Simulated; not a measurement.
A structure relaxed at PBE0-D4/def2-TZVP, charge 0, multiplicity 1:

| atom | x (Å) | y (Å) | z (Å) |
| --- | --- | --- | --- |
| C1 | -0.342 | 0.691 | 1.958 |
| Nb2 | 0.156 | -0.174 | 0.047 |
| C3 | -1.523 | -1.134 | -0.905 |
| C4 | 1.186 | 1.201 | -1.256 |
| N5 | 1.294 | -1.443 | 0.386 |
| H6 | 0.539 | 1.110 | 2.455 |
| H7 | -1.070 | 1.500 | 1.806 |
| H8 | -0.784 | -0.046 | 2.636 |
| H9 | -1.986 | -1.883 | -0.253 |
| H10 | -2.280 | -0.374 | -1.148 |
| H11 | -1.232 | -1.638 | -1.833 |
| H12 | 0.512 | 2.036 | -1.499 |
| H13 | 1.490 | 0.722 | -2.192 |
| H14 | 2.085 | 1.612 | -0.786 |
| H15 | 1.955 | -2.180 | 0.583 |

Question: Give its formula and SMILES.

Answer: C3H10NNb, `[CH3][Nb]([CH3])([CH3])=[NH]`.

Question: Point group (tolerance 0.08 Å, 0.16 Å for H)?

Answer: C3v.

Question: Summarise the bond lengths by kind.

Answer: 3 × C–Nb 2.156 Å; 9 × C–H 1.095 to 1.100 Å; 1 × N–Nb 1.739 Å; 1 × H–N 1.009 Å.

Results of the Gaussian-basis code of the program.

Wall-clock times of runs on this molecule (15 atoms): PBE0-D4/def2-TZVP relaxation, 46 s; PBE0-D4/def2-TZVP vibrational analysis, 7 min. They ran on 4 threads of AMD EPYC 7R43. The hosts were shared, and the program was a development build.
